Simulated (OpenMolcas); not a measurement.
## Ti2+ in a ligand field

Ti2+ with 6 ligands (cyanide (C-bound)) in octahedral coordination (Oh) at 2.24 Å. A charge of +0.667 e stands 3.2 Å behind each ligand. Ligand basis ANO-RCC-VDZP.

```yaml
Program: OpenMolcas 26.06
Method: CASSCF
Basis: ANO-RCC-VTZP [6s5p3d2f1g]
Scalar_Hamiltonian: DKH2, point nucleus
Active_space: 2 electrons in 5 orbitals (3d)
State_averaging: 2S+1 = 3 even, 10 roots; 2S+1 = 1 even, 15 roots
Spin-orbit_coupling: state interaction with AMFI integrals over the reference wave functions
```

The lowest spin-free states (labels of O, the rotations of Oh), above the lowest:

```
   State  Degeneracy  E (cm-1)
     3T1           3       0.0
     1T2           3      8714
      1E           2      9128
     1A1           1     19236
     3T2           3     19359
     3T1           3     28624
2S+1 = 1           3     29917
2S+1 = 1           3     32718
     3A2           1     42195
      1E           2     55469
     1A1           1     69603
```

The lowest levels with spin-orbit coupling:

```tsv
E (cm-1)	Degeneracy	2S+1
0.0	2	3
0.9	3	3
123.5	3	3
184.4	1	3
8775	3	1
9191	2	1
19298	1	1
19376	1	3
19400	3	3
19446	3	3
19447	2	3
28613	1	3
28650	3	3
28722	3	3
28726	2	3
29983	3	1
32782	3	1
42260	3	3
55534	2	1
69668	1	1
```

Powder χT (cm3 K/mol): 0.145 at 2 K, 0.205 at 10 K, 0.48 at 50 K, 0.744 at 100 K, 0.998 at 200 K, 1.11 at 300 K. The effective moment at 300 K is 2.828 √(χT) = 2.97 μB.

The lowest level has 2S+1 = 3, for which the spin-only value is χT = S(S+1) / 2 = 1.000 cm3 K/mol (g = 2). The computed 1.106 at 300 K differs by +0.106, through orbital momentum, spin-orbit coupling and any other state in reach. With a threefold ground state the orbital momentum is unquenched, so the spin-only value is not expected to hold.

Metal share of the active 3d orbitals (Löwdin): 85, 85, 85, 89, 89 %; Mulliken charge of the metal 0.27.

A least-squares ligand-field fit to the states below 45000 cm-1, each weighted by its degeneracy and with a free common offset, gives 10Dq = 21520 cm-1, B = 685 cm-1 and C = 2193 cm-1 (C/B = 3.20), with an rms deviation of 326 cm-1.

An orbital triplet at a regular site is open to Jahn-Teller coupling, which can distort the site and quench the lowest spin-orbit gaps and is left out. Without dynamic correlation the repulsion within the d shell is too large (B by tens of per cent), so at a given field states of lower spin stand too high. Ligand-to-metal charge-transfer states are missing. With cyanide B can be far above the real value. With no ligand orbital active B as a rule stays too high, so bands that hang on it stand too high and its fall with covalency is understated. No π* orbital is active, which lowers the field, and the bond length is a model value, so 10Dq can be off either way by tens of per cent, and charge-transfer states below the high d-d states are missing. No measured value stands beside these numbers; the geometry is a model, was not optimised and need not be the one that this ion takes.

The OpenMolcas run behind this (13 atoms in its input) took 44 s (wall time) on one thread of Intel Xeon 6975P-C (Granite Rapids). The command was `OMP_NUM_THREADS=1 MOLCAS_MEM=2457 MOLCAS_PROJECT=a pymolcas a.inp > a.log`. The host was shared with other jobs.
